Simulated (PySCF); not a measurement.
C2H4BClO2Si, SMILES C(B(O)O)#C[SiH2]Cl. Atoms are numbered in the order given.

```xyz
11

Si     0.9046    -1.8126     0.0000
Cl    -0.8382    -2.9220     0.0000
C      0.4955    -0.0318     0.0000
C      0.2190     1.1610     0.0000
B     -0.1455     2.6710     0.0000
O      0.8152     3.6250     0.0000
O     -1.4368     3.0759     0.0000
H      1.6766    -2.1440    -1.2257
H      1.6766    -2.1440     1.2257
H      1.7036     3.2588     0.0000
H     -2.0572     2.3417     0.0000
```

Coordinates come from a PBE0-D3(BJ)/def2-SVP optimisation. The structure was generated by enumeration, and PubChem lists no compound with its InChIKey, so it may never have been made. The values are those of a single conformer.

Two levels are set side by side: PBE/pcSseg-1 (PySCF) and PBE0/pcSseg-1 (PySCF). GIAO shifts against BF3 (¹¹B), H2O (¹⁷O), HCl (³⁵Cl), TMS (²⁹Si), TMS (¹H), TMS (¹³C) at the same level; non-relativistic, no solvent, atoms listed together averaged. Without spin–orbit terms, shifts of atoms bonded to Cl or Br come out too high at both levels. Differences are taken from unrounded values.

```tsv
quantity	PBE0	PBE	PBE minus PBE0
δ(²⁹Si) of Si1 (ppm)	-41.5	-43.9	-2.4
δ(³⁵Cl) of Cl2 (ppm)	-32.5	-20.9	11.6
δ(¹³C) of C3 (ppm)	106.7	104.4	-2.4
δ(¹³C) of C4 (ppm)	121.2	119.3	-1.9
δ(¹¹B) of B5 (ppm)	8.2	7.0	-1.2
δ(¹H) of H8, H9 (ppm)	5.43	5.61	0.19
```

Rough cost on one machine, each run with all the roots and properties that it gave: PBE0 against PBE within a factor of 2.
